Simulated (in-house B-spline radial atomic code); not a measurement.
Successive ionisation energies of lawrencium; each step leads to the configuration of the next row (after the last: [Xe] 4f14 5d3/2(4) 5d5/2(3)). Dirac energy differences include first-order Breit, QED and recoil terms. NIST's values go from ground level to ground level; the uncertainty of those that are theory runs from under 0.1 % in few-electron ions to several per cent in heavy many-electron ones. Computed with a B-spline radial code for spherical atoms: Dirac-Hartree-Fock, jj configuration that fills j = l - 1/2 first, finite nuclei.

A number in brackets counts the electrons of a j subshell.

```
  ion                configuration  ionisation energy (eV)  tabulated value (eV)    tabulated kind  computed minus tabulated (eV)  highest orbital  largest mean radius (bohr)
Lr18+  [Xe] 4f14 5d10 5f5/2(5) 6s2                   378.5                   403  tabulated theory                          -24.5            5f5/2                      1.0042
Lr19+  [Xe] 4f14 5d10 5f5/2(4) 6s2                   407.2                   431  tabulated theory                          -23.8            5f5/2                     0.99243
Lr20+  [Xe] 4f14 5d10 5f5/2(3) 6s2                       ?                     ?  tabulated theory                              ?                ?                           ?
Lr21+  [Xe] 4f14 5d10 5f5/2(2) 6s2                       ?                     ?  tabulated theory                              ?                ?                           ?
Lr22+  [Xe] 4f14 5d10 5f5/2(1) 6s2                   503.3                   510  tabulated theory                           -6.7            5f5/2                     0.95926
Lr23+  [Xe] 4f14 5d10 5f5/2(1) 6s1                   528.1                   540  tabulated theory                          -11.9            5f5/2                     0.95131
Lr24+      [Xe] 4f14 5d10 5f5/2(1)                   550.8                   560  tabulated theory                           -9.2            5f5/2                     0.71283
Lr25+               [Xe] 4f14 5d10                   745.5                   745  tabulated theory                            0.5            5d5/2                     0.64891
Lr26+  [Xe] 4f14 5d3/2(4) 5d5/2(5)                       ?                     ?  tabulated theory                              ?                ?                           ?
Lr27+  [Xe] 4f14 5d3/2(4) 5d5/2(4)                   815.1                   814  tabulated theory                            1.1            5d5/2                     0.63879
```

Question: Fill in the row of Lr20+.

Answer: ionisation energy (eV): 436.6; tabulated value (eV): 459; computed minus tabulated (eV): -22.4; highest orbital: 5f5/2; largest mean radius (bohr): 0.98103.

Question: Fill in the row of Lr21+.

Answer: ionisation energy (eV): 466.5; tabulated value (eV): 487; computed minus tabulated (eV): -20.5; highest orbital: 5f5/2; largest mean radius (bohr): 0.96998.

Question: Fill in the row of Lr26+.

Answer: ionisation energy (eV): 780.1; tabulated value (eV): 779; computed minus tabulated (eV): 1.1; highest orbital: 5d5/2; largest mean radius (bohr): 0.6436.

Cost: 11 timed runs behind this took 0.89 to 1.6 s of wall time each (median 1.3 s), on one thread (processor not recorded).
